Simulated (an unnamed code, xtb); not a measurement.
GeH4Si: which of two structures lies lower

Structure I: `[SiH2]=[GeH2]`, a singlet. Structure II: a singlet given by its coordinates. Both are isolated molecules in the gas phase, relaxed with r2SCAN-D4/def2-TZVP.

I (Å):

```xyz
6

Ge    0.7138    0.0431   -1.4703
Si   -0.2438   -0.5732    0.4181
H     1.3698   -1.0278   -2.3477
H    -0.8879    0.4818    1.2393
H     1.5284    1.3403   -1.4944
H    -1.0421   -1.8242    0.4082
```

II (Å):

```yaml
atoms:
  - { symbol: Ge, position_ang: [0.9652, -1.5326, -0.3903] }
  - { symbol: Si, position_ang: [-0.4088, 0.3218, -0.5625] }
  - { symbol: H, position_ang: [-0.9358, -1.1875, -0.6940] }
  - { symbol: H, position_ang: [-1.1856, 0.8404, 0.5963] }
  - { symbol: H, position_ang: [-0.8792, 1.0189, -1.7912] }
  - { symbol: H, position_ang: [1.0499, -1.4187, -1.9750] }
```

Close contacts (Å): Ge1–Si2 2.31, Ge1–H3 1.96, Ge1–H6 1.59, Si2–H3 1.60, Si2–H4 1.49, Si2–H5 1.49.

Q: Estimate E(II) − E(I) at the level CCSD(T)/def2-TZVPP.

A: Calculated at CCSD(T)/def2-TZVPP: E(II) − E(I) = +1.64 kcal/mol, so structure I lies lower.

How the difference moves with the method:

| level | geometry | E(II) − E(I) (kcal/mol) | departure from the last row (kcal/mol) | job, with rough time for the two |
| --- | --- | --- | --- | --- |
| r2SCAN-D4/def2-TZVP | r2SCAN-D4/def2-TZVP | −0.63 | −2.26 | optimisation, 47 s |
| HF/def2-TZVPP | r2SCAN-D4/def2-TZVP | −2.54 | −4.18 | part of the CCSD(T) run |
| MP2/def2-TZVPP | r2SCAN-D4/def2-TZVP | +0.93 | −0.70 | part of the CCSD(T) run |
| CCSD(T)/def2-TZVPP | r2SCAN-D4/def2-TZVP | +1.64 |  | single point, 30 s |

r2SCAN-D4/def2-TZVP, HF/def2-TZVPP put the two in the other order. The largest departure from CCSD(T)/def2-TZVPP is that of HF/def2-TZVPP, 4.18 kcal/mol. Levels run at GFN2-xTB geometries aren't shown.

With harmonic frequencies from r2SCAN-D4/def2-TZVP (ideal gas, rigid rotor, one conformer each, 298.15 K, 1 atm): on the last row, ΔE + ΔZPE = +1.57, ΔH = +1.33, ΔG = +1.68 kcal/mol.

The correlated steps freeze 14 core orbitals; the filled d shell of Ge is correlated, in a basis made for valence electrons. Mirror images aren't counted in ΔG. Programs: unnamed code; the last row on 2 threads of Arm Neoverse V1 on a shared host.
